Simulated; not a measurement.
Reactions of `[SiH3]N[SiH3]`.

Program: an electronic-structure code. Geometries: PBE0-D4/def2-TZVP. ΔE: electronic, gas phase. CCSD(T)/CBS is the MP2 limit (def2-TZVPP, def2-QZVPP) plus CCSD(T) − MP2 in def2-TZVPP, frozen cores. This one scheme is used for every species. Elements past krypton have def2 core potentials. For I, In outer-core shells are correlated without core-valence functions, which leaves a few kJ/mol of doubt a bond. Each species was taken in one conformer, which may not be the lowest.

```
                                                                                  reaction  CCSD(T)/CBS(def2) (kcal/mol)
                       `[SiH3]N[SiH3]` + `FC1C[SiH2]1` → `FC1([SiH3])C[SiH2]1` + `N[SiH3]`                             ?
            `[SiH3]N[SiH3]` + `[OH][In]([OH])[Cl]` → `[OH][In]([Cl])[O][SiH3]` + `N[SiH3]`                         -10.7
                             `[SiH3]N[SiH3]` + `CC[SiH2]I` → `[SiH3]C[SiH2]I` + `CN[SiH3]`                          19.8
                         `[SiH3]N[SiH3]` + `Fc1ccc[nH]1` → `F[SiH2]N[SiH3]` + `c1cc[nH]c1`                         -60.2
`[SiH3]N[SiH3]` + `[NH2][Al]([NH2])[O][SiH3]` → `[SiH3]N[SiH2]O[SiH3]` + `[NH2][AlH][NH2]`                           6.9
                `[SiH3]N[SiH3]` + `O[SiH2][SiH](O)S` → `O[SiH2]N[SiH3]` + `O[SiH2][SiH2]S`                             ?
                                 `[SiH3]N[SiH3]` + `O=CNCF` → `O=CNC(F)[SiH3]` + `N[SiH3]`                          19.4
                     `[SiH3]N[SiH3]` + `CO[Si](C)(N)O` → `CO[Si](N)(O)[SiH3]` + `CN[SiH3]`                          36.6
                               `[SiH3]N[SiH3]` + `S[SiH2]S` → `[SiH3]S[SiH2]S` + `N[SiH3]`                          -2.2
          `[SiH3]N[SiH3]` + `[NH2][In]([OH])[SH]` → `[NH2][In]([SH])[O][SiH3]` + `N[SiH3]`                             ?
```

Question: Fill in the missing values. (Best estimate.)

Answer: Computed: `[SiH3]N[SiH3]` + `FC1C[SiH2]1` → `FC1([SiH3])C[SiH2]1` + `N[SiH3]`: +13.3 kcal/mol; `[SiH3]N[SiH3]` + `O[SiH2][SiH](O)S` → `O[SiH2]N[SiH3]` + `O[SiH2][SiH2]S`: -3.6 kcal/mol; `[SiH3]N[SiH3]` + `[NH2][In]([OH])[SH]` → `[NH2][In]([SH])[O][SiH3]` + `N[SiH3]`: -12.6 kcal/mol.

Largest T1 diagnostic: 0.016, for `[OH][In]([OH])[Cl]`.

Wall-clock times of runs on species here (6 to 15 atoms): PBE0-D4/def2-TZVPP single point (26 runs), 0.6 to 15 s each on 2 to 4 threads, plus one NVIDIA H100 GPU for 3 of the runs; CCSD(T)/def2-QZVPP single point (5 runs), 13 s to 8.8 min each on 2 to 4 threads, plus one NVIDIA H100 GPU for 3 of the runs; PBE0-D4/def2-TZVP relaxation (26 runs), 4 s to 4 min each on 2 to 4 threads, plus one NVIDIA H100 GPU for 5 of the runs; PBE0-D4/def2-TZVP vibrational analysis (15 runs), 15 s to 4.5 min each on 2 to 4 threads, plus one NVIDIA H100 GPU for one of the runs. They ran on various AMD EPYC, Arm Neoverse and Intel Xeon processors (where recorded). Some hosts and some GPUs were shared with other jobs. The program was a development build.
